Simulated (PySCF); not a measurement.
Species: C6H9Br.
Atom-mapped SMILES: `[CH3:1][C@@H:2]1[CH:3]=[CH:4][C@:5]1([CH3:6])[Br:7]` (hydrogens: H8, H9, H10 on C1; H11 on C2; H12 on C3; H13 on C4; H14, H15, H16 on C6)

The closed-shell SCF was solved with PySCF and density fitting under several settings on one GFN2-xTB geometry (grid level 2 and gas phase unless stated).

| settings | basis functions | SCF cycles | E (Eh) | HOMO (eV) | LUMO (eV) | dipole (D) |
| --- | --- | --- | --- | --- | --- | --- |
| LC-wPBE/ANO-RCC-VDZP | 156 | 12 | -2785.9237 | -10.09 | 1.92 | 2.46 |
| wB97X/STO-3G, grid level 1, energy threshold 1e-06 Eh | 57 | 7 | -2777.2557 | -7.26 | 5.28 | 1.84 |
| wB97X/def2-SVPD | 233 | 12 | -2807.6692 | -9.78 | 1.54 | 2.34 |

**Question.** Estimate the row for these settings: B97-D/pcSseg-1, damping 0.3 at the start, DIIS from the seventh cycle.

**Answer.** 
```tsv
settings	basis functions	SCF cycles	E (Eh)	HOMO (eV)	LUMO (eV)	dipole (D)
B97-D/pcSseg-1, damping 0.3 at the start, DIIS from the seventh cycle	188	16	-2809.0008	-6.16	-1.34	2.13
```

**Question.** Over all rows, what range does the HOMO–LUMO gap span?

**Answer.** From 4.82 eV (B97-D/pcSseg-1, damping 0.3 at the start, DIIS from the seventh cycle) to 12.54 eV (wB97X/STO-3G, grid level 1, energy threshold 1e-06 Eh). The functional of the narrowest has no exact exchange, that of the widest range-separated exact exchange.

**Question.** Compare two rows with the functional wB97X: wB97X/STO-3G, grid level 1, energy threshold 1e-06 Eh and wB97X/def2-SVPD. Which energy is lower, and by how much?

**Answer.** wB97X/def2-SVPD (233 functions) lies 30.4135 Eh or 19085 kcal/mol below wB97X/STO-3G, grid level 1, energy threshold 1e-06 Eh (57 functions).

B97-D ran without the empirical dispersion term, which would shift the total energy alone. Cycle counts include a coarse-grid stage where the run had one. ANO-RCC sets were contracted for a scalar-relativistic Hamiltonian, but ran non-relativistically here.

Cost: 4 timed runs behind this (inputs of 16 atoms) took 26 s to 4.5 min of wall time each, on one thread (processor not recorded). For example: wB97X/STO-3G indirect spin-spin coupling, 26 s; B97-D/pcSseg-1 NMR shielding, 2.5 min; TDDFT LC-wPBE/ANO-RCC-VDZP, 4.5 min. The times give a sense of scale, and aren't a controlled comparison.
